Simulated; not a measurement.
Cost and result up the ladder for trans-Mn(OH)2(acac)2 (C10H16MnO6) (33 atoms). The state is a quartet with charge 0. Geometry: PBE-D4/def2-SVP.

```xyz
33

Mn   -0.328    0.137   -0.354
O    -1.438    0.623   -1.724
H    -1.271    0.037   -2.490
O     0.772   -0.356    1.042
H     1.565    0.217    1.041
O    -1.815   -0.460    0.714
C    -2.220    0.114    1.782
C    -3.204   -0.691    2.597
C    -1.839    1.408    2.201
C    -1.010    2.256    1.440
C    -0.771    3.682    1.875
O    -0.429    1.928    0.345
H    -3.610   -0.123    3.453
H    -4.033   -1.030    1.945
H    -2.695   -1.604    2.970
H    -2.280    1.805    3.124
H    -1.283    3.926    2.823
H    -1.121    4.370    1.079
H     0.319    3.853    1.987
O     1.256    0.679   -1.355
C     2.170   -0.118   -1.771
C     3.412    0.562   -2.295
C     2.065   -1.525   -1.793
C     0.871   -2.214   -1.488
C     0.794   -3.713   -1.642
O    -0.213   -1.656   -1.096
H     4.174   -0.157   -2.648
H     3.134    1.241   -3.127
H     3.846    1.201   -1.499
H     2.921   -2.105   -2.162
H     1.670   -4.134   -2.170
H    -0.138   -3.986   -2.176
H     0.728   -4.167   -0.631
```

The program on 8 threads of Intel Xeon 6975P-C on a shared host. Times are rough, and most runs start from the orbitals of an earlier one. PBE0-D4/def2-TZVP serves as the yardstick here, not as an exact answer. Differences are given only for rows in sets of like size (and for xTB, whose basis is part of the method), since another set adds its own error. Binding counts from free atoms at the same level (Mn sextet, O triplet, H doublet, C triplet; other spins of the atoms weren't run), without zero-point energy or a counterpoise term.

Single mean-field runs in def2-TZVP are fitted with def2-universal-jkfit.

Run but left out: MP2/def2-SVP (⟨S²⟩ 4.56, where a pure state has 3.75).

| level | functions | wall time | binding energy per atom (eV) | difference from PBE0-D4/def2-TZVP (eV) |
| --- | --- | --- | --- | --- |
| PBE-D4/def2-SVP | 335 | 5.5 s | 4.71 | – |
| LDA (SPW92)/def2-TZVP | 637 | 6.5 s | 5.25 | 0.79 |
| PBE0-D4/def2-SVP | 335 | 9.5 s | 4.52 | – |
| PBE-D4/def2-TZVP (with forces) | 637 | 12 s | 4.65 | 0.18 |
| r2SCAN-D4/def2-TZVP (with forces) | 637 | 20 s | 4.51 | 0.05 |
| PBE0-D4/def2-TZVP | 637 | 37 s | 4.46 | 0.00 |
